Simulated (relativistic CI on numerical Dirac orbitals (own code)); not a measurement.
**Forbidden transitions in Ts LXVII**

Method of calculation: Dirac-Coulomb-Breit CI, orbitals from a KLI potential per configuration, QED by a radiative potential, unscaled Slater integrals (own radial code, finite nucleus).

Configuration list (outside the closed core [Ar] 3d10): 4s2 4p6 4d10 4f5, 4s2 4p6 4d9 4f6, 4s2 4p6 4d10 4f4 5s, 4s2 4p5 4d10 4f6, 4s2 4p6 4d10 4f3 5s2, 4s2 4p6 4d10 4f4 5p, 4s2 4p6 4d10 4f3 5s 5p, 4s 4p6 4d10 4f6, 4s2 4p6 4d9 4f4 5s2, 4s2 4p6 4d10 4f3 5s 5d, 4s2 4p6 4d10 4f3 5p2, 4s2 4p5 4d10 4f4 5s2, 4p6 4d10 4f7. Levels of other configurations are missing.

```tsv
λ vac (nm)	Lower	Upper	Type	A (s⁻¹)	gf	Branching (%)
21.241	4s2 4p6 4d10 4f5 2L°_15/2 [5]	4s2 4p6 4d10 4f5 4K°_13/2 [34]	M1	6.73e+05	6.37e-05	71.8
21.307	4s2 4p6 4d10 4f5 6H°_5/2 [3]	4s2 4p6 4d10 4f5 4F°_5/2 [25]	M1	1.56e+06	6.37e-05	63.6
22.134	4s2 4p6 4d10 4f5 4G°_7/2 [2]	4s2 4p6 4d10 4f5 6F°_7/2 [19]	M1	7.75e+05	4.56e-05	25.0
22.488	4s2 4p6 4d10 4f5 4G°_7/2 [2]	4s2 4p6 4d10 4f5 6F°_5/2 [17]	M1	1.25e+06	5.69e-05	32.7
22.930	4s2 4p6 4d10 4f5 6H°_5/2 [3]	4s2 4p6 4d10 4f5 6F°_7/2 [19]	M1	2.01e+06	1.27e-04	64.9
23.076	4s2 4p6 4d10 4f5 2H°_9/2 [7]	4s2 4p6 4d10 4f5 4I°_9/2 [27]	M1	7.13e+05	5.70e-05	48.1
23.213	4s2 4p6 4d10 4f5 2H°_9/2 [7]	4s2 4p6 4d10 4f5 4G°_7/2 [26]	M1	1.05e+06	6.78e-05	78.3
23.309	4s2 4p6 4d10 4f5 6H°_5/2 [3]	4s2 4p6 4d10 4f5 6F°_5/2 [17]	M1	1.39e+06	6.80e-05	36.4
23.431	4s2 4p6 4d10 4f5 4G°_7/2 [2]	4s2 4p6 4d10 4f5 6H°_9/2 [16]	M1	3.40e+06	2.80e-04	92.0
23.841	4s2 4p6 4d10 4f5 4F°_3/2 [4]	4s2 4p6 4d10 4f5 6F°_5/2 [17]	M1	1.15e+06	5.86e-05	30.0
23.884	4s2 4p6 4d10 4f5 2L°_15/2 [5]	4s2 4p6 4d10 4f5 4M°_17/2 [23]	M1	1.26e+06	1.94e-04	100.0
23.906	4s2 4p6 4d10 4f5 2K°_13/2 [9]	4s2 4p6 4d10 4f5 4L°_15/2 [30]	M1	8.30e+05	1.14e-04	99.9
23.912	4s2 4p6 4d10 4f5 4G°_5/2 [1]	4s2 4p6 4d10 4f5 4F°_3/2 [4]	M1	1.09e+06	3.73e-05	100.0
24.473	4s2 4p6 4d10 4f5 4G°_5/2 [1]	4s2 4p6 4d10 4f5 6H°_5/2 [3]	M1	1.79e+06	9.65e-05	100.0
24.916	4s2 4p6 4d10 4f5 2L°_15/2 [5]	4s2 4p6 4d10 4f5 4M°_15/2 [18]	M1	1.64e+06	2.44e-04	88.8
25.449	4s2 4p6 4d10 4f5 4G°_5/2 [1]	4s2 4p6 4d10 4f5 4G°_7/2 [2]	M1	2.10e+06	1.63e-04	100.0
25.459	4s2 4p6 4d10 4f5 2H°_9/2 [7]	4s2 4p6 4d10 4f5 6H°_11/2 [21]	M1	1.11e+06	1.30e-04	58.1
25.822	4s2 4p6 4d10 4f5 2I°_11/2 [8]	4s2 4p6 4d10 4f5 4L°_13/2 [24]	M1	5.89e+05	8.25e-05	34.6
26.311	4s2 4p6 4d10 4f5 2K°_13/2 [9]	4s2 4p6 4d10 4f5 4L°_13/2 [24]	M1	1.06e+06	1.54e-04	62.2
26.356	4s2 4p6 4d10 4f5 2I°_11/2 [8]	4s2 4p6 4d10 4f5 6H°_11/2 [21]	M1	6.87e+05	8.58e-05	35.9
```

Terms are leading LS components. Brackets give the number of a level in order of energy, since labels repeat. The list gives strong lines, with weight on those to low levels, among the lowest 400 of 9793 levels, so that lines to higher ones, which can be the strongest, are missing. Levels whose partners in the same complex of configurations lie outside the list can be far off, and so can their lines. Rates are taken at the computed energies, electric ones in the length gauge.

At this charge energies of transitions that change n are usually good to better than 1 %, and those within a shell (Δn = 0) to a few per cent.

(1) From the table, what is the radiative lifetime of 4s2 4p6 4d10 4f5 6F°_5/2?

Results:

(1) The listed rates from this level add up to about 3.79e+06 s⁻¹, 99 % of its decay; with all channels τ = 2.62e-07 s.

LS names give the leading component of a level, which can be under half, so a name can repeat, a term be missing and a line seem to break the LS rules.

Run time: the calculation behind this took 12 s (wall time) on one thread (processor not recorded).
